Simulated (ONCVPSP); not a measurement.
**PBEsol ONCV dataset for Br, scalar-relativistic all-electron reference.**

Input for ONCVPSP 4.0.1:

```
# ATOM AND REFERENCE CONFIGURATION
# atsym  z   nc   nv     iexc    psfile
  Br 35.00    5    3  -116133      upf
#
#   n    l    f
    1    0    2.00
    2    0    2.00
    2    1    6.00
    3    0    2.00
    3    1    6.00
    3    2   10.00
    4    0    2.00
    4    1    5.00
#
# PSEUDOPOTENTIAL AND OPTIMIZATION
# lmax
    2
#
#   l,   rc,      ep,       ncon, nbas, qcut
    0    1.35    0.00    4    8    4.10
    1    1.70    0.00    5    8    5.70
    2    0.65    0.00    4    9   21.90
#
# LOCAL POTENTIAL
# lloc, lpopt,  rc(5),   dvloc0
    4    1    0.45    3.00
#
# VANDERBILT-KLEINMAN-BYLANDER PROJECTORs
# l, nproj, debl
    0    2    3.60
    1    2    0.40
    2    2    4.00
#
# MODEL CORE CHARGE
# icmod, fcfact, rcfact
    3    2.75    1.55
#
# LOG DERIVATIVE ANALYSIS
# epsh1, epsh2, depsh
   -4.00    5.00    0.02
#
# OUTPUT GRID
# rlmax, drl
    6.00    0.01
#
# TEST CONFIGURATIONS
# ncnf
    4
# nvcnf
#   n    l    f
    3
    3    2   10.00
    4    0    2.00
    4    1    4.00
#
    3
    3    2   10.00
    4    0    2.00
    4    1    3.00
#
    3
    3    2   10.00
    4    0    2.00
    4    1    2.00
#
    3
    3    2    9.00
    4    0    2.00
    4    1    6.00
#
```

Command:

```bash
oncvpsp.x < Br.dat > Br.out
```

The program printed (shortened: citation, most of the input echo, consistency checks and plot data are left out):

```
ONCVPSP  (Optimized Norm-Conservinng Vanderbilt PSeudopotential)
scalar-relativistic version 4.0.1

#   n    l    f        energy (Ha)
    1    0    2.00    -4.8906025E+02
    2    0    2.00    -6.3643278E+01
    2    1    6.00    -5.6147696E+01
    3    0    2.00    -8.7328206E+00
    3    1    6.00    -6.3670451E+00
    3    2   10.00    -2.4516411E+00
    4    0    2.00    -7.3990576E-01
    4    1    5.00    -2.8867542E-01

Reference configufation results
  iterations    24
  all-electron total energy (Ha)   -2.60468926D+03

Begin loop to  construct optimized pseudo wave functions
and semi-local pseudopoentials for all angular momenta

   Wellstate for l =  0  n =  6
     eigenvalue =   2.8601
     asymptotic potential =   3.3601
     half-point radius =  3.0766

Calculating optimized projector #   1

 for l=   0

    Fraction of norm inside rc  0.321393
    Optimizing pswf for qcut=   4.10 a_B^-1,  ecut=   8.43 Ha
    Residual kinetic energy error=  1.29D-02 Ha

    Energy error per electron        Cutoff
         Ha          eV             Ha
         0.01000     0.27211        9.00
         0.00100     0.02721       40.31
         0.00010     0.00272       85.10
         0.00001     0.00027       98.32

Calculating optimized projector #   2

 for l=   0

    Fraction of norm inside rc  0.083004
    Optimizing pswf for qcut=   4.10 a_B^-1,  ecut=   8.43 Ha
    Residual kinetic energy error=  4.73D-02 Ha

    Energy error per electron        Cutoff
         Ha          eV             Ha
         0.01000     0.27211       11.90
         0.00100     0.02721       69.62
         0.00010     0.00272      126.11
         0.00001     0.00027      160.63

   Wellstate for l =  1  n =  5
     eigenvalue =   0.1113
     asymptotic potential =   0.6113
     half-point radius = 11.4052

Calculating optimized projector #   1

 for l=   1

    Fraction of norm inside rc  0.361717
    Optimizing pswf for qcut=   5.70 a_B^-1,  ecut=  16.27 Ha
    Residual kinetic energy error=  1.76D-04 Ha

    Energy error per electron        Cutoff
         Ha          eV             Ha
         0.01000     0.27211        5.13
         0.00100     0.02721       13.11
         0.00010     0.00272       17.77
         0.00001     0.00027       50.64

Calculating optimized projector #   2

 for l=   1

    Fraction of norm inside rc  0.047233
    Optimizing pswf for qcut=   5.70 a_B^-1,  ecut=  16.27 Ha
    Residual kinetic energy error=  3.58D-05 Ha

    Energy error per electron        Cutoff
         Ha          eV             Ha
         0.01000     0.27211        2.49
         0.00100     0.02721        8.54
         0.00010     0.00272       14.01
         0.00001     0.00027       44.09

   Wellstate for l =  2  n =  5
     eigenvalue =   1.5484
     asymptotic potential =   2.0484
     half-point radius =  3.6284

Calculating optimized projector #   1

 for l=   2

    Fraction of norm inside rc  0.657388
    Optimizing pswf for qcut=  21.90 a_B^-1,  ecut= 239.85 Ha
    Residual kinetic energy error=  6.08D-05 Ha

    Energy error per electron        Cutoff
         Ha          eV             Ha
         0.01000     0.27211      181.12
         0.00100     0.02721      209.31
         0.00010     0.00272      233.53
         0.00001     0.00027      668.83

Calculating optimized projector #   2

 for l=   2

    Fraction of norm inside rc  0.024777
    Optimizing pswf for qcut=  21.90 a_B^-1,  ecut= 239.85 Ha
    Residual kinetic energy error=  8.12D-06 Ha

    Energy error per electron        Cutoff
         Ha          eV             Ha
         0.01000     0.27211      141.32
         0.00100     0.02721      182.44
         0.00010     0.00272      213.07
         0.00001     0.00027      237.98

Construct Vanderbilt / Kleinmman-Bylander projectors

B matrix Hermiticity error, ll=   0
   1   2   -3.1079E-04

  Orthonormal projector coefficients  2.4310E+01  2.4662E+00

B matrix Hermiticity error, ll=   1
   1   2    1.2164E-05

  Orthonormal projector coefficients  1.3022E+01  2.7077E+00

B matrix Hermiticity error, ll=   2
   1   2   -6.3059E-04

  Orthonormal projector coefficients -2.4811E+01 -6.1879E+00

Model core correction analysis
  based on d2Exc/dn_idn_j

d2excae - all-electron derivatives

   -4.079817D-02   -6.101571D-03   -3.457117D-03
   -6.101391D-03   -2.970318D-02   -2.381405D-02
   -3.457105D-03   -2.381446D-02   -2.327968D-02

d2excps - pseudofunction derivatives with no core correction

   -6.641903D-02   -6.646359D-03   -3.367102D-03
   -6.646219D-03   -3.050697D-02   -2.436431D-02
   -3.367129D-03   -2.436487D-02   -2.358178D-02

rms 2nd derivative error    8.552980E-03

rmatch, rhocmatch    0.6273   32.9481

Teter function model core charge with specified parameters

d2excps - pseudofunction derivatives with core correction

   -4.983251D-02   -5.657331D-03   -2.934315D-03
   -5.657120D-03   -3.026411D-02   -2.430190D-02
   -2.934295D-03   -2.430236D-02   -2.359243D-02

rms 2nd derivative error    3.045015E-03

Pseudoatom total energy -153.341832

Diagnostic tests using Vanderbilt-Kleinman-Bylander pseudopotentials
  1 or more projectors used as specified by nproj input data

   l    rcore       rmatch      e in        delta e   norm test  slope test

   0   1.3571662   1.3983727  -0.7399058  -0.0000055   1.0000603   0.9998578
   0   1.3571662   1.3983727   2.8600942   0.0000067   1.0003929   1.0003929

   1   1.7035555   1.7552791  -0.2886754  -0.0000009   1.0000418   1.0000868
   1   1.7035555   1.7552791   0.1113246   0.0000032   1.0001149   1.0001149

   2   0.6502515   0.6699946  -2.4516411  -0.0001065   1.0003334   1.0003597
   2   0.6502515   0.6699946   1.5483589  -0.0001873   1.0007645   1.0007645

 Testing for bound ghosts
   n   l    E NL Schr. Eq   E Basis Diag.   E Cutoff

       0                      -15.099670    141.36  WARNING - GHOST(-)
   1   0       -0.739911       -0.731336    141.36

       1                       -3.161590    103.75  WARNING - GHOST(-)
   2   1       -0.288676       -0.280684    103.75

   3   2       -2.451748       -2.436615   1047.68

 Testing for highly-localized positive-energy ghosts
       l    <radius>/rc     E Basis Diag.   E Cutoff

Test configuration 0

   n   l     f        eae           eps        diff
   1   0  2.0000 -489.06024885
   2   0  2.0000  -63.64327771
   2   1  6.0000  -56.14769648
   3   0  2.0000   -8.73282064
   3   1  6.0000   -6.36704511
   3   2 10.0000   -2.45164107   -2.45174760   -1.07D-04
   4   0  2.0000   -0.73990576   -0.73991125   -5.50D-06
   4   1  5.0000   -0.28867542   -0.28867630   -8.74D-07

    Total energies and differences
      AE_ref= -2.60468926D+03  AE_tst= -2.60468926D+03  dif=  0.00D+00
      PS_ref= -1.53341832D+02  PS_tst= -1.53341832D+02  dif=  1.71D-13
      PSP excitation error= -1.71D-13

Test configuration 1

   n   l     f        eae           eps        diff
   1   0  2.0000 -489.47823197
   2   0  2.0000  -64.05788341
   2   1  6.0000  -56.56275447
   3   0  2.0000   -9.14512618
   3   1  6.0000   -6.77925783
   3   2 10.0000   -2.86325146   -2.86031340    2.94D-03
   4   0  2.0000   -1.11729592   -1.11720806    8.79D-05
   4   1  4.0000   -0.64219935   -0.64217600    2.34D-05

    Total energies and differences
      AE_ref= -2.60468926D+03  AE_tst= -2.60422792D+03  dif=  4.61D-01
      PS_ref= -1.53341832D+02  PS_tst= -1.52880417D+02  dif=  4.61D-01
      PSP excitation error= -7.64D-05

Test configuration 2

   n   l     f        eae           eps        diff
   1   0  2.0000 -489.96371858
   2   0  2.0000  -64.53685377
   2   1  6.0000  -57.04257011
   3   0  2.0000   -9.61954178
   3   1  6.0000   -7.25346493
   3   2 10.0000   -3.33630367   -3.32818856    8.12D-03
   4   0  2.0000   -1.53830252   -1.53798145    3.21D-04
   4   1  3.0000   -1.03794256   -1.03777139    1.71D-04

    Total energies and differences
      AE_ref= -2.60468926D+03  AE_tst= -2.60339109D+03  dif=  1.30D+00
      PS_ref= -1.53341832D+02  PS_tst= -1.52043523D+02  dif=  1.30D+00
      PSP excitation error= -1.37D-04

Test configuration 3

   n   l     f        eae           eps        diff
   1   0  2.0000 -490.50774223
   2   0  2.0000  -65.07078415
   2   1  6.0000  -57.57779104
   3   0  2.0000  -10.14628058
   3   1  6.0000   -7.77985636
   3   2 10.0000   -3.86092786   -3.84530604    1.56D-02
   4   0  2.0000   -1.99335586   -1.99257336    7.82D-04
   4   1  2.0000   -1.46711913   -1.46657525    5.44D-04

    Total energies and differences
      AE_ref= -2.60468926D+03  AE_tst= -2.60214127D+03  dif=  2.55D+00
      PS_ref= -1.53341832D+02  PS_tst= -1.50793827D+02  dif=  2.55D+00
      PSP excitation error= -1.21D-05

Test configuration 4

   n   l     f        eae           eps        diff
   1   0  2.0000 -489.61738685
   2   0  2.0000  -64.26236622
   2   1  6.0000  -56.76229514
   3   0  2.0000   -9.20034057
   3   1  6.0000   -6.82636935
   3   2  9.0000   -2.90507926   -2.97472304   -6.96D-02
   4   0  2.0000   -0.82170909   -0.82196566   -2.57D-04
   4   1  6.0000   -0.33645244   -0.33400782    2.44D-03

    Total energies and differences
      AE_ref= -2.60468926D+03  AE_tst= -2.60232574D+03  dif=  2.36D+00
      PS_ref= -1.53341832D+02  PS_tst= -1.50943118D+02  dif=  2.40D+00
      PSP excitation error= -3.52D-02
```

Note: ghosts flagged at negative energy: s at -410.9 eV, p at -86.0 eV; no localised positive-energy state flagged. A true bound ghost makes a file unfit for plane-wave use.

The run took about 5.3 s on one core of a shared server CPU.
